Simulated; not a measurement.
The numbers below are computed, except where a source is named.
Pa18+, configuration [Xe] 4f14 5d5.

Code: a radial shooting solver on a logarithmic mesh with Libxc functionals. Model: scalar-relativistic Kohn-Sham, LDA (Slater exchange, VWN5 correlation), spin-polarised, spherical densities, finite nucleus; open shells are filled with parallel spins first (spin-orbit coupling, left out, can overturn this in heavy ions); Fermi nuclear charge, rms radius 5.6995 fm.

Energy parts (eV):
total: -736614.20
kinetic: 861549.97
electron-nucleus: -1834210.86
Hartree: 247891.82
exchange-correlation: -11845.13

Orbitals (lengths in bohr, moments of r in powers of bohr):
orbital  occ.  eigenvalue (eV)       <r^4>
1s up       1        -113173.9   2.082e-07
1s down     1        -113173.8   2.082e-07
2s up       1        -21375.61  0.00002865
2s down     1        -21374.42  0.00002865
2p up       3        -17905.81  0.00002574
2p down     3        -17904.77  0.00002574
3s up       1        -5646.164    0.001011
3s down     1        -5645.497    0.001011
3p up       3        -4679.519    0.001193
3p down     3        -4678.818    0.001193
3d up       5        -3823.109   0.0009187
3d down     5        -3822.151   0.0009187
4s up       1        -1691.605     0.02044
4s down     1        -1690.410     0.02042
4p up       3        -1374.558     0.02811
4p down     3        -1373.346     0.02803
4d up       5        -1049.964     0.03513
4d down     5        -1048.553     0.03494
4f up       7        -704.2153     0.03988
4f down     7        -702.7052     0.03936
5s up       1        -634.6162      0.3314
5s down     1        -629.1731      0.3284
5p up       3        -531.3403      0.4960
5p down     3        -525.2606      0.4940
5d up       5        -417.9401      0.7927
5d down     0        -411.6099      0.7975

The highest occupied level is 5d up at -417.94 eV. The spin density at the nucleus is -90.03 e/bohr^3 (1s -4.48, 2s -17.99, 3s -0.63, 4s 8.80, 5s -75.72). For comparison, the ionisation energy in NIST's Atomic Spectra Database is 423 eV (theoretical). In exact Kohn-Sham theory the highest level is minus the ionisation energy, but local and semilocal functionals leave it too shallow, through self-interaction and a potential that decays too fast; potentials with the right tail come closer. Summed over all electrons, <r^2> = 13.47 bohr^2, which gives a Langevin (diamagnetic) susceptibility term of -10.7 x 10^-6 cm^3/mol.

The calculation behind this took 0.25 s of wall time on one thread (processor not recorded).
